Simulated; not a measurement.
Reaction (formal exchange of groups at a Ge–C bond): `S=C[CH2][GeH3]` + `CN[SiH2][AlH2]` → `[AlH2][SiH2][GeH3]` + `CNCC=S`

Computed with an electronic-structure code on PBE0-D4/def2-TZVP structures; ΔE is electronic, products minus reactants. CBS: MP2 limit from def2 TZ/QZ plus the TZ coupled-cluster correction, frozen cores. Functionals use def2-TZVPP. For Ge outer-core shells are correlated without core-valence functions, which leaves a few kJ/mol of doubt a bond. Scalar relativity is left out up to krypton. Each species was taken in one conformer, which may not be the lowest.

CCSD(T)/CBS gives +14.4 kcal/mol.

(1) Another level gave +13.8 kcal/mol. Which?
A. SCS-MP2/def2-TZVPP
B. CCSD/def2-TZVPP
C. B2PLYP/def2-TZVPP
D. PBE0/def2-TZVPP

Largest T1 diagnostic among the species: 0.015.

Answers

(1) B. CCSD/def2-TZVPP 13.8, SCS-MP2/def2-TZVPP 15.9, PBE0 11.8, B2PLYP 14.8 kcal/mol.

CCSD(T)/CBS has its own doubt, a few kJ/mol and more with outer-core shells, so smaller differences from it don't rank the levels.

Wall-clock times of runs on species here: PBE0-D4/def2-TZVP vibrational analysis (2 runs), 2 to 2.7 min each. They ran on 2 to 4 threads of Arm Neoverse V2 (where recorded). Some shared hosts; development build.
